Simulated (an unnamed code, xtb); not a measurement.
**C2H10BN: 5 structures ranked**

5 gas-phase structures of C2H10BN, found in a search over its isomers (lower ones may exist). Each was relaxed with GFN2-xTB; where two conformers were screened, the lower at r2SCAN-D4/def2-SVP is listed:

A. `C[BH-](C)[NH3+]`, a singlet
B. `[BH3-][NH2+]CC`, a singlet
C. `[BH3-][NH+](C)C`, a singlet
D. `CC[BH2-][NH3+]`, a singlet
E. `C[BH2-][NH2+]C`, a singlet

**Question.** Which do you expect lowest at r2SCAN-D4/def2-SVP, and how would the others follow?

**Answer.** Calculated order at r2SCAN-D4/def2-SVP: A (0.0), D (9.7), E (12.4), B (17.0), C (22.6) kcal/mol.

Energies above the lowest of each column, in kcal/mol; the last columns are at B3LYP-D3(BJ)/def2-SVP geometries and were run for some of them only (a dash: not run or not comparable):

```json
{"structure": "A", "GFN2-xTB": "10.2", "HF/STO-3G": "0.0", "r2SCAN-D4/def2-SVP": "0.0", "B3LYP-D3(BJ)/def2-SVP": "0.0", "CCSD(T)/def2-SVP + ΔMP2/def2-TZVPP": "0.0"}
{"structure": "D", "GFN2-xTB": "8.2", "HF/STO-3G": "7.7", "r2SCAN-D4/def2-SVP": "9.7", "B3LYP-D3(BJ)/def2-SVP": "8.6", "CCSD(T)/def2-SVP + ΔMP2/def2-TZVPP": "9.1"}
{"structure": "E", "GFN2-xTB": "6.7", "HF/STO-3G": "7.1", "r2SCAN-D4/def2-SVP": "12.4", "B3LYP-D3(BJ)/def2-SVP": "11.1", "CCSD(T)/def2-SVP + ΔMP2/def2-TZVPP": "–"}
{"structure": "B", "GFN2-xTB": "0.0", "HF/STO-3G": "10.3", "r2SCAN-D4/def2-SVP": "17.0", "B3LYP-D3(BJ)/def2-SVP": "15.0", "CCSD(T)/def2-SVP + ΔMP2/def2-TZVPP": "–"}
{"structure": "C", "GFN2-xTB": "0.0", "HF/STO-3G": "14.6", "r2SCAN-D4/def2-SVP": "22.6", "B3LYP-D3(BJ)/def2-SVP": "–", "CCSD(T)/def2-SVP + ΔMP2/def2-TZVPP": "–"}
```

CCSD(T)/def2-SVP + ΔMP2/def2-TZVPP puts A lowest of those it was run on; GFN2-xTB picks B. Flexible structures stand in one conformer each, not always the lowest. Frequencies (B3LYP-D3(BJ)/def2-SVP) were run for A, D alone. ΔMP2 is the change of the MP2 energy from the smaller to the larger basis.

Over these structures GFN2-xTB departs from r2SCAN-D4/def2-SVP by 10.0 kcal/mol on average once a common shift is removed. The r2SCAN-D4/def2-SVP energy: about 2.2 s on a shared host (unnamed code).

Hardware used for the timed runs behind this: 2 threads of Intel Xeon Platinum 8175M (Skylake/Cascade Lake). The machines were shared with other jobs. The unnamed code was a development build.
